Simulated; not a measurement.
# A barrier at the coupled-cluster level

Start structure (Al₂NH₇ClO₄, doublet), relaxed at PBE0-D4/def2-TZVP:

| atom | x (Å) | y (Å) | z (Å) |
| --- | --- | --- | --- |
| Al1 | -1.4122 | 0.1116 | 0.4705 |
| O2 | -1.0915 | -0.4873 | -1.0918 |
| Al3 | -0.3719 | 0.9672 | -1.7705 |
| O4 | -0.7421 | 1.7267 | 0.0177 |
| O5 | 1.3652 | 0.7713 | -1.8278 |
| Cl6 | -3.1898 | 0.0924 | 1.6014 |
| H7 | 0.6962 | -1.0273 | 0.9828 |
| N8 | -0.0180 | -0.6219 | 1.6421 |
| H9 | 0.6069 | -1.7269 | -0.8917 |
| O10 | 1.4638 | -1.6077 | -0.4495 |
| H11 | -1.0804 | 2.6018 | 0.2051 |
| H12 | 1.8890 | 1.2771 | -2.4474 |
| H13 | 0.4343 | 0.0890 | 2.2083 |
| H14 | -0.3370 | -1.3523 | 2.2705 |
| H15 | 1.7875 | -0.8136 | -0.9198 |

The step: Al₂NH₅ClO₃ ([NH3][Al]1([Cl])[O][Al]([OH])[OH]1) + H₂O → Al₂NH₅ClO₃ ([NH2][Al]1([Cl])[OH][Al]([OH])[OH]1) + H₂O; bonds formed: O2–H9, H7–O10; dative contacts that become bonds: Al1–N8; bonds broken: H7–N8, H9–O10. Computed with an electronic-structure code (basis: def2-TZVPP and def2-QZVPP); correlated methods freeze the cores; orbitals are unrestricted. Extrapolation: Hartree–Fock as exp(−7.88 √X), correlation as X^−2.97. Energies below are by CCSD(T) at an estimated basis limit (MP2 extrapolated from triple and quadruple zeta, plus CCSD(T) − MP2 in triple zeta).

What are the electronic barrier and the energy of the step, from the start structure to the end structure? (Judge from chemistry; the value comes from the calculation.)

The calculation gives: Barrier 12.06 kcal/mol; step energy 0.87 kcal/mol (uphill); reverse barrier, their difference, 11.19 kcal/mol. Barrier and step energy count from the start structure, the reverse barrier from the end structure.

The saddle point: One imaginary mode of 777i cm⁻¹.
| pair | start (Å) | saddle (Å) | end (Å) |
| --- | --- | --- | --- |
| Al1–N8 | 1.96 | 1.88 | 1.81 |
| O2–H9 | 2.11 | 1.34 | 1.00 |
| H7–O10 | 1.73 | 1.13 | 0.98 |
| H7–N8 | 1.05 | 1.43 | 2.06 |
| H9–O10 | 0.97 | 1.12 | 1.68 |

Zero-point energy (harmonic, PBE0-D4): ZPE is 62.81 kcal/mol at the start and 59.33 kcal/mol at the saddle, so the barrier goes from 12.06 to 8.58 kcal/mol.

The T1 diagnostic stays at or below 0.013. ⟨S²⟩ of the unrestricted Hartree–Fock references: 0.75 (a pure state has 0.75).

Labels in which every atom is bracketed show which atoms are joined, not bond orders.

For scale, one of the runs: CCSD(T)/def2-TZVPP, 379 basis functions, launched by `dft run in.yaml --threads 4 --pin off --events-out ev --progress --plain --max-ram 66560MiB --backend cuda --devices 0, --max-vram 37GiB`. The run took 3 min on 4 CPU threads of an AMD EPYC 7R13 and a share of one NVIDIA H100 (shared host), with 1.8 GiB of host memory at its peak.
